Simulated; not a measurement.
Problem. Rg I, configuration [Rn] 5f14 6d10 7s1 (a chosen configuration; the ground configuration is not known). Calculated with a radial shooting solver on a logarithmic mesh with Libxc functionals: scalar-relativistic Kohn-Sham, PBEsol, spin-polarised, spherical densities, finite nucleus; open shells are filled with parallel spins first (spin-orbit coupling, left out, can overturn this in heavy ions); Fermi nuclear charge, rms radius 6.05 fm (estimated from 0.836 A^(1/3) + 0.57 fm); hard spherical wall at 4 bohr. Some entries of the table are withheld. Estimate them.

orbital  occ.  eigenvalue (Ry)  <r^2> (bohr^2)  r(max) (bohr)
1s up       1        -13774.81       0.0001453       0.005405
1s down     1        -13774.81       0.0001453       0.005405
2s up       1        -2790.676        0.002115        0.03493
2s down     1        -2790.675        0.002115        0.03493
2p up       3        -2111.076        0.002181        0.03225
2p down     3        -2111.075        0.002181        0.03225
3s up       1        -745.1564         0.01375         0.1010
3s down     1        -745.1556         0.01375         0.1010
3p up       3        -563.6019         0.01640         0.1093
3p down     3        -563.6012         0.01640         0.1093
3d up       5        -451.0400         0.01400        0.09050
3d down     5        -451.0394         0.01400        0.09050
4s up       1        -210.8427         0.06147         0.2239
4s down     1        -210.8417         0.06147         0.2239
4p up       3        -152.0731         0.07748         0.2499
4p down     3        -152.0719         0.07748         0.2499
4d up       5        -109.2453         0.08359         0.2527
4d down     5        -109.2441         0.08359         0.2527
4f up       7        -69.16105         0.07578         0.2130
4f down     7        -69.15990         0.07578         0.2130
5s up       1        -53.40662          0.2380         0.4467
5s down     1        -53.40513          0.2380         0.4467
5p up       3        -33.89406          0.3189         0.5109
5p down     3        -33.89224          0.3189         0.5109
5d up       5        -18.38589          0.4115         0.5625
5d down     5        -18.38335          0.4115         0.5625
6s up       1         -8.82600           1.010         0.8910
6s down     1         -8.82281           1.010         0.8911
5f up       7         -4.19816          0.6238         0.6260
5f down     7         -4.19503          0.6234         0.6260
6p up       3         -3.72487           1.634          1.086
6p down     3         -3.71697           1.626          1.086
7s up       1         -0.21557           5.213          2.108
7s down     0         -0.15942           5.197          2.100
6d up       5              (1)           3.437          1.462
6d down     5              (2)           3.393          1.453
7p up       0              (3)           6.527          2.570
7p down     0              (4)           6.535          2.570
6f up       0              (5)           6.458          2.554
6f down     0              (6)           6.453          2.555
7d up       0          2.35940           6.756          2.940
7d down     0          2.40102           6.799          2.941

Solution. 
(1) 6d up eigenvalue (Ry): -0.11178
(2) 6d down eigenvalue (Ry): -0.07816
(3) 7p up eigenvalue (Ry): 0.85021
(4) 7p down eigenvalue (Ry): 0.90850
(5) 6f up eigenvalue (Ry): 1.97448
(6) 6f down eigenvalue (Ry): 2.03277

Timing: the calculation behind this needed 0.44 s (wall time) on one thread (processor not recorded).
